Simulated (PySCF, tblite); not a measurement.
Isomers of C5H12OP2, one GFN2-xTB conformer each. Single-point energies are computed at PBE0/pcSseg-1 (PySCF, gas phase, no added dispersion term), electronic only.

Question: Rank them by PBE0/pcSseg-1 energy, lowest first (kJ/mol).
A. `[OH:1][CH2:2][P:3]([CH2:4][PH2:5])[CH:6]1[CH2:7][CH2:8]1` with H–O1–C2–P3 -62°, O1–C2–P3–C4 -69°, C2–P3–C4–P5 -174°, P3–C4–P5–H -162° and -69°, C2–P3–C6–C7 -100°
B. `[CH3:1]/[CH:2]=[CH:3]/[P@@H:4](=[O:5])[CH2:6][PH:7][CH3:8]` with C2–C3–P4–O5 -3°, C3–P4–C6–P7 161°, P4–C6–P7–C8 82°
C. `[CH3:1][P:2]1(=[O:3])[CH2:4][CH2:5][PH:6][CH2:7][CH2:8]1` with C1–P2–C4–C5 65°, P2–C4–C5–P6 65°, C4–C5–P6–C7 -70°, C5–P6–C7–C8 70°
D. `[CH2:1]=[CH:2][P@@:3](=[O:4])([CH2:5][CH3:6])[CH2:7][PH2:8]` with C1–C2–P3–O4 1°, C2–P3–C5–C6 -69°, C2–P3–C7–P8 -169°, P3–C7–P8–H -154° and -61°

Answer: C (0.0), D (110.0), B (110.1), A (231.3).

As drawn, the lowest has a P=O bond, which the highest lacks; the highest has a three-membered ring and an O–H bond, which the lowest lacks. Neighbours about 10 kJ/mol apart or less (C=C[P@@](=O)(CC)CP and C/C=C/[P@@H](=O)CPC) can change places with a better method, another conformer or zero-point energy. GFN2-xTB itself gives, in the same order: 0.0, 123.0, 103.8, 289.3. Both levels put the same isomer lowest; measured from each level's own lowest isomer, the values differ by up to 58.0 kJ/mol (OCP(CP)C1CC1: 289.3 against 231.3).

Q: Which frontier levels, dipoles and rotational constants go with these structures?

A: 
```
             SMILES  HOMO (eV, PBE0/pcSseg-1)  LUMO (eV)  dipole (D)       A, B, C (MHz)
      CP1(=O)CCPCC1                     -7.27       0.31        4.49   2402, 1079, 974.5
 C=C[P@@](=O)(CC)CP                     -7.44      -0.67        3.38  1974, 992.6, 803.2
C/C=C/[P@@H](=O)CPC                     -7.04      -0.49        3.59  3944, 600.9, 560.7
       OCP(CP)C1CC1                     -6.87       0.34        0.94   1412, 1189, 693.0
```

Q: What happens when harmonic zero-point energies from GFN2-xTB frequencies are added?

A: 
| SMILES | ZPE (kJ/mol) | electronic (kJ/mol) | with ZPE (kJ/mol) |
| --- | --- | --- | --- |
| CP1(=O)CCPCC1 | 420.5 | 0.0 | 0.0 |
| C=C[P@@](=O)(CC)CP | 408.4 | 110.0 | 97.9 |
| C/C=C/[P@@H](=O)CPC | 409.2 | 110.1 | 98.7 |
| OCP(CP)C1CC1 | 410.8 | 231.3 | 221.6 |

The zero-point energies span 12.1 kJ/mol. The order is unchanged.

Wall-clock times with 20 atoms in the input, where recorded: PBE0/pcSseg-1 NMR shielding in PySCF (4 runs), 40 s to 1.9 min each. They ran on one thread of various AMD EPYC, Arm Neoverse and Intel Xeon processors (where recorded). Each time covers all that its run computed. Some hosts were shared with other jobs, which can slow a run.
